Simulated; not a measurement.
Question: All-electron atom: Md4+ in [Rn] 5f11 (the NIST ground configuration). Calculated with a radial shooting solver on a logarithmic mesh with Libxc functionals: Dirac Kohn-Sham, PBE, spin-unpolarised, spherical densities, point nucleus; open shells fill j = l - 1/2 first. Some entries of the table are withheld. Estimate them.

orbital,occ.,eigenvalue (eV),<r^2> (bohr^2),<1/r> (bohr^-1)
1s1/2,2,-146290.8,0.0001977,148.2
2s1/2,2,-28378.62,0.002867,38.27
2p1/2,2,-27424.82,0.001932,38.06
2p3/2,4,-21254.78,0.003089,25.41
3s1/2,2,-7402.805,0.01867,13.71
3p1/2,2,(1),0.01662,13.57
3p3/2,4,(2),0.02264,10.21
3d3/2,4,-4871.194,(3),(4)
3d5/2,6,-4594.276,(5),(6)
4s1/2,2,-2018.383,0.08501,5.869
4p1/2,2,-1820.534,0.08389,(7)
4p3/2,4,-1423.326,0.1094,(8)
4d3/2,4,-1119.747,0.1062,4.421
4d5/2,6,-1049.822,0.1139,4.209
4f5/2,6,-649.8238,(9),3.973
4f7/2,8,-630.2817,(10),3.894
5s1/2,2,-502.2820,0.3454,2.667
5p1/2,2,-420.5121,0.3678,2.549
5p3/2,4,-316.5961,0.4797,2.108
5d3/2,4,-198.9627,0.5747,1.892
5d5/2,6,-183.6043,0.6197,1.806
6s1/2,2,-107.3966,1.610,1.129
6p1/2,2,-82.1309,1.949,1.014
6p3/2,4,-64.3250,2.684,0.8337
5f5/2,6,-53.5002,1.165,1.332
5f7/2,5,-51.1151,1.230,1.297

Answer: 
(1) 3p1/2 eigenvalue (eV): -6973.375
(2) 3p3/2 eigenvalue (eV): -5516.911
(3) 3d3/2 <r^2> (bohr^2): 0.01678
(4) 3d3/2 <1/r> (bohr^-1): 10.11
(5) 3d5/2 <r^2> (bohr^2): 0.01835
(6) 3d5/2 <1/r> (bohr^-1): 9.508
(7) 4p1/2 <1/r> (bohr^-1): 5.743
(8) 4p3/2 <1/r> (bohr^-1): 4.593
(9) 4f5/2 <r^2> (bohr^2): 0.1025
(10) 4f7/2 <r^2> (bohr^2): 0.1060

Cost: the run behind this took 0.18 s (wall time) on one thread (processor not recorded).
